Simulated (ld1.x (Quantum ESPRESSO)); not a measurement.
# Pseudopotential generation for Bk (Z = 97): TM, PBE, fully relativistic.

Input for ld1.x (Quantum ESPRESSO) 7.5:

```
&input
   title='Bk', zed=97., rel=2, dft='PBE', iswitch=3,
   config='[Rn] 5f9 6d0 7s2 7p0', rel_dist='average',
   nld=7, rlderiv=3.40, eminld=-6.0, emaxld=5.0, deld=0.02
 /
 &inputp
   pseudotype=2, tm=.true., lloc=0,
   nlcc=.false.,
   file_pseudopw='Bk.UPF', file_wfcaegen='ae.wfc', file_wfcncgen='nc.wfc', file_beta='beta', file_chi='chi'
 /
4
6P  2  1   6.00   0.00  2.90  2.90  0.0
6D  3  2   0.00   0.00  3.15  3.15  0.0
5F  4  3   9.00   0.00  1.55  1.55  0.0
6S  1  0   2.00   0.00  1.55  1.55  0.0
 &test
   configts(1)='5f9 6s2 6p6 6d0 7s2 7p0'
 /
```

Command:

```bash
ld1.x < Bk.in > Bk.out
```

The program printed (shortened: banner, matrices, multipoles, cross overlaps and the repeated all-electron block are left out):

```
Program LD1 v.7.5
 classical turning point too close to mesh           7           0          -1
 classical turning point too close to mesh           7           1           1
 classical turning point too close to mesh           7           1          -2
 classical turning point too close to mesh           5           3           3
 classical turning point too close to mesh           5           3          -4
 classical turning point too close to mesh           6           2           2
 classical turning point too close to mesh           6           2          -3
 classical turning point too close to mesh           7           1           1
 classical turning point too close to mesh           7           1          -2
 classical turning point too close to mesh           6           2          -3
     --------------------------- All-electron run ----------------------------

     Bk
     dirac relativistic calculation

     atomic number is 97.00
     dft =PBE   lsd =0 sic =0 latt =0  beta=0.20 tr2=1.0E-14
     Exchange-correlation= PBE
                           (   1   4   3   4   0   0   0)
     mesh =1295 r(mesh) =  99.51307 a.u. xmin = -7.00 dx = 0.01250
     1 Ry =  13.60569312 eV, c = 137.03599908

     n l j   nl                  e(Ry)          e(Ha)          e(eV)
     Spin orbit split results
     1 0 0.5 1S 1( 2.00)     -9702.5501     -4851.2750   -132009.9191
     2 0 0.5 2S 1( 2.00)     -1849.1971      -924.5986    -25159.6087
     2 1 0.5 2P 1( 2.00)     -1785.2114      -892.6057    -24289.0379
     2 1 1.5 2P 1( 4.00)     -1417.5298      -708.7649    -19286.4757
     3 0 0.5 3S 1( 2.00)      -474.5090      -237.2545     -6456.0232
     3 1 0.5 3P 1( 2.00)      -445.5894      -222.7947     -6062.5526
     3 1 1.5 3P 1( 4.00)      -359.6785      -179.8392     -4893.6748
     4 0 0.5 4S 1( 2.00)      -124.5152       -62.2576     -1694.1163
     4 1 0.5 4P 1( 2.00)      -111.3149       -55.6574     -1514.5164
     4 1 1.5 4P 1( 4.00)       -88.3222       -44.1611     -1201.6849
     3 2 1.5 3D 1( 4.00)      -315.2036      -157.6018     -4288.5628
     3 2 2.5 3D 1( 6.00)      -298.3495      -149.1748     -4059.2520
     5 0 0.5 5S 1( 2.00)       -28.2022       -14.1011      -383.7098
     5 1 0.5 5P 1( 2.00)       -22.8854       -11.4427      -311.3721
     5 1 1.5 5P 1( 4.00)       -17.1055        -8.5528      -232.7322
     4 2 1.5 4D 1( 4.00)       -67.7249       -33.8624      -921.4439
     4 2 2.5 4D 1( 6.00)       -63.5846       -31.7923      -865.1121
     6 0 0.5 6S 1( 2.00)        -3.9806        -1.9903       -54.1591
     5 2 1.5 5D 1( 4.00)        -9.3925        -4.6963      -127.7919
     5 2 2.5 5D 1( 6.00)        -8.5336        -4.2668      -116.1061
     4 3 2.5 4F 1( 6.00)       -36.4563       -18.2281      -496.0128
     4 3 3.5 4F 1( 8.00)       -35.3299       -17.6649      -480.6871
     6 1 0.5 6P 1( 2.00)        -2.4311        -1.2155       -33.0763
     6 1 1.5 6P 1( 4.00)        -1.5414        -0.7707       -20.9715
     5 3 2.5 5F 1( 3.86)        -0.3149        -0.1575        -4.2849
     5 3 3.5 5F 1( 5.14)        -0.2082        -0.1041        -2.8327
     6 2 1.5 6D 1( 0.00)        -0.0866        -0.0433        -1.1776
     6 2 2.5 6D 1( 0.00)        -0.0572        -0.0286        -0.7778
     7 0 0.5 7S 1( 2.00)        -0.2907        -0.1454        -3.9553
     7 1 0.5 7P 1( 0.00)        -0.0969        -0.0485        -1.3189
     7 1 1.5 7P 1( 0.00)        -0.0573        -0.0286        -0.7791
     Averaged results
     1 0     1S 1( 2.00)     -9702.5501     -4851.2750   -132009.9191
     2 0     2S 1( 2.00)     -1849.1971      -924.5986    -25159.6087
     2 1     2P 1( 6.00)     -1540.0903      -770.0452    -20953.9964
     3 0     3S 1( 2.00)      -474.5090      -237.2545     -6456.0232
     3 1     3P 1( 6.00)      -388.3154      -194.1577     -5283.3007
     4 0     4S 1( 2.00)      -124.5152       -62.2576     -1694.1163
     4 1     4P 1( 6.00)       -95.9864       -47.9932     -1305.9620
     3 2     3D 1(10.00)      -305.0911      -152.5456     -4150.9763
     5 0     5S 1( 2.00)       -28.2022       -14.1011      -383.7098
     5 1     5P 1( 6.00)       -19.0321        -9.5161      -258.9455
     4 2     4D 1(10.00)       -65.2407       -32.6203      -887.6448
     6 0     6S 1( 2.00)        -3.9806        -1.9903       -54.1591
     5 2     5D 1(10.00)        -8.8772        -4.4386      -120.7804
     4 3     4F 1(14.00)       -35.8126       -17.9063      -487.2553
     6 1     6P 1( 6.00)        -1.8379        -0.9190       -25.0064
     5 3     5F 1( 9.00)        -0.2539        -0.1270        -3.4551
     6 2     6D 1( 0.00)        -0.0689        -0.0345        -0.9377
     7 0     7S 1( 2.00)        -0.2907        -0.1454        -3.9553
     7 1     7P 1( 0.00)        -0.0705        -0.0352        -0.9591

     final scf error:  6.2E-15 reached in  35 iterations

     Etot =  -64458.264625 Ry,  -32229.132313 Ha, -876999.367730 eV

     Ekin =   81750.936551 Ry,   40875.468276 Ha, 1112278.155235 eV
     Encl = -169002.249503 Ry,  -84501.124751 Ha,-2299392.743828 eV
     Eh   =   23851.529881 Ry,   11925.764941 Ha,  324516.596079 eV
     Exc  =   -1058.481555 Ry,    -529.240778 Ha,  -14401.375215 eV

     normalization and overlap integrals

     s(1S/1S) =  1.000000  <r> =   0.0126  <r2> =    0.0002  r(max) =   0.0074
     s(2S/2S) =  1.000000  <r> =   0.0519  <r2> =    0.0033  r(max) =   0.0445
     s(2P/2P) =  1.000000  <r> =   0.0418  <r2> =    0.0022  r(max) =   0.0322
     s(2P/2P) =  1.000000  <r> =   0.0527  <r2> =    0.0034  r(max) =   0.0408
     s(3S/3S) =  1.000000  <r> =   0.1356  <r2> =    0.0212  r(max) =   0.1256
     s(3P/3P) =  1.000000  <r> =   0.1270  <r2> =    0.0190  r(max) =   0.1165
     s(3P/3P) =  1.000000  <r> =   0.1467  <r2> =    0.0250  r(max) =   0.1354
     s(4S/4S) =  1.000000  <r> =   0.2933  <r2> =    0.0973  r(max) =   0.2795
     s(4P/4P) =  1.000000  <r> =   0.2909  <r2> =    0.0965  r(max) =   0.2760
     s(4P/4P) =  1.000000  <r> =   0.3288  <r2> =    0.1228  r(max) =   0.3128
     s(3D/3D) =  1.000000  <r> =   0.1261  <r2> =    0.0186  r(max) =   0.1041
     s(3D/3D) =  1.000000  <r> =   0.1317  <r2> =    0.0202  r(max) =   0.1095
     s(5S/5S) =  1.000000  <r> =   0.6014  <r2> =    0.4045  r(max) =   0.5771
     s(5P/5P) =  1.000000  <r> =   0.6219  <r2> =    0.4345  r(max) =   0.5917
     s(5P/5P) =  1.000000  <r> =   0.7022  <r2> =    0.5537  r(max) =   0.6622
     s(4D/4D) =  1.000000  <r> =   0.3234  <r2> =    0.1205  r(max) =   0.2975
     s(4D/4D) =  1.000000  <r> =   0.3344  <r2> =    0.1286  r(max) =   0.3089
     s(6S/6S) =  1.000000  <r> =   1.3311  <r2> =    1.9824  r(max) =   1.2066
     s(5D/5D) =  1.000000  <r> =   0.7742  <r2> =    0.6809  r(max) =   0.7049
     s(5D/5D) =  1.000000  <r> =   0.8021  <r2> =    0.7310  r(max) =   0.7318
     s(4F/4F) =  1.000000  <r> =   0.3190  <r2> =    0.1186  r(max) =   0.2593
     s(4F/4F) =  1.000000  <r> =   0.3243  <r2> =    0.1224  r(max) =   0.2659
     s(6P/6P) =  1.000000  <r> =   1.4915  <r2> =    2.5088  r(max) =   1.3169
     s(6P/6P) =  1.000000  <r> =   1.7689  <r2> =    3.5441  r(max) =   1.5300
     s(5F/5F) =  1.000000  <r> =   1.2265  <r2> =    1.9059  r(max) =   0.8939
     s(5F/5F) =  1.000000  <r> =   1.2843  <r2> =    2.1309  r(max) =   0.9051
     s(6D/6D) =  1.000000  <r> =   3.5923  <r2> =   16.3885  r(max) =   2.3113
     s(6D/6D) =  1.000000  <r> =   4.0811  <r2> =   21.4018  r(max) =   2.5226
     s(7S/7S) =  1.000000  <r> =   3.9824  <r2> =   18.0670  r(max) =   3.3211
     s(7P/7P) =  1.000000  <r> =   5.5317  <r2> =   35.5024  r(max) =   4.4273
     s(7P/7P) =  1.000000  <r> =   6.7177  <r2> =   52.3714  r(max) =   5.3403

     ------------------------ End of All-electron run ------------------------

     --------------------- Generating NC pseudopotential ---------------------

      Generating local pot.: lloc=0, matching radius rcloc =   1.5500

     Fully relativistic calculation: |psi|^2

     Wfc 6P LC norm =  0.99971665 SC norm =  0.00028334 missing  0.00000001

     Wfc 6P LC norm =  0.99980042 SC norm =  0.00019942 missing  0.00000017

     Wfc 6D LC norm =  0.99994946 SC norm =  0.00005044 missing  0.00000010

     Wfc 6D LC norm =  0.99996084 SC norm =  0.00003583 missing  0.00000333

     Wfc 5F LC norm =  0.99957237 SC norm =  0.00042763 missing  0.00000000

     Wfc 5F LC norm =  0.99959834 SC norm =  0.00040143 missing  0.00000023

      Wfc   6P  rcut= 2.931  Using Troullier-Martins method

      Wfc   6P  rcut= 2.931  Using Troullier-Martins method

      Wfc   6D  rcut= 3.159  Using Troullier-Martins method

      Wfc   6D  rcut= 3.159  Using Troullier-Martins method

      Wfc   5F  rcut= 1.569  Using Troullier-Martins method

      Wfc   5F  rcut= 1.569  Using Troullier-Martins method

     ------------------- End of pseudopotential generation -------------------

 classical turning point too close to mesh           7           0          -1
 classical turning point too close to mesh           7           1           1
 classical turning point too close to mesh           7           1          -2
 classical turning point too close to mesh           5           3           3
 classical turning point too close to mesh           5           3          -4
 classical turning point too close to mesh           6           2           2
 classical turning point too close to mesh           6           2          -3
 classical turning point too close to mesh           7           1           1
 classical turning point too close to mesh           7           1          -2
 classical turning point too close to mesh           6           2          -3
     Computing logarithmic derivative in   3.38400

       Warning: n=2, l=1 expected 0 nodes, found 1
       Setting wfc to zero for this iteration
       (This warning will only be printed once per wavefunction)

     Computing logarithmic derivative in   3.38400
     Computing the partial wave expansion
       no projector for channel:   0
     R is outside the sphere for l=    1 j= 0.50
     R is outside the sphere for l=    1 j= 1.50
     R is outside the sphere for l=    2 j= 1.50
     R is outside the sphere for l=    2 j= 2.50
     R is outside the sphere for l=    3 j= 2.50
     R is outside the sphere for l=    3 j= 3.50

     ---------------------- Testing the pseudopotential ----------------------

     Bk
     dirac relativistic calculation

     atomic number is 97.00   valence charge is 19.00
     dft =PBE   lsd =0 sic =0 latt =0  beta=0.20 tr2=1.0E-14
     mesh =1295 r(mesh) =  99.51307 xmin = -7.00 dx = 0.01250

     n l  j  nl             e AE (Ry)       e PS (Ry)    De AE-PS (Ry)
     4 3 2.5 5F   1( 3.86)       -0.31494       -0.31491       -0.00003
     4 3 3.5 5F   1( 5.14)       -0.20820       -0.20821        0.00001
     1 0 0.5 6S   1( 2.00)       -3.98062       -3.98064        0.00002
     2 1 0.5 6P   1( 2.00)       -2.43107       -2.43107       -0.00000
     2 1 1.5 6P   1( 4.00)       -1.54138       -1.54138        0.00000
     3 2 1.5 6D   1( 0.00)       -0.08655       -0.08655       -0.00000
     3 2 2.5 6D   1( 0.00)       -0.05717       -0.05717        0.00000
     2 0 0.5 7S   1( 2.00)       -0.29071       -0.29874        0.00802  !
     3 1 0.5 7P   1( 0.00)       -0.09694       -0.09967        0.00273
     3 1 1.5 7P   1( 0.00)       -0.05727       -0.05928        0.00201

     eps = 8.4E-15  iter = 27

     Etot =  -64458.264625 Ry,  -32229.132313 Ha, -876999.367730 eV
     Etotps =  -221.580440 Ry,    -110.790220 Ha,   -3014.755469 eV

     Ekin =     148.689531 Ry,      74.344765 Ha,    2023.024124 eV
     Encl =    -464.591036 Ry,    -232.295518 Ha,   -6321.083063 eV
     Ehrt =     206.592190 Ry,     103.296095 Ha,    2810.829932 eV
     Ecxc =     -22.788601 Ry,     -11.394300 Ha,    -310.054709 eV
     Epseu=     -89.482523 Ry,     -44.741262 Ha,   -1217.471753 eV

     ---------------------- End of pseudopotential test ----------------------
```

Generation and configuration tests took about 3.9 s on one core of a shared server CPU.
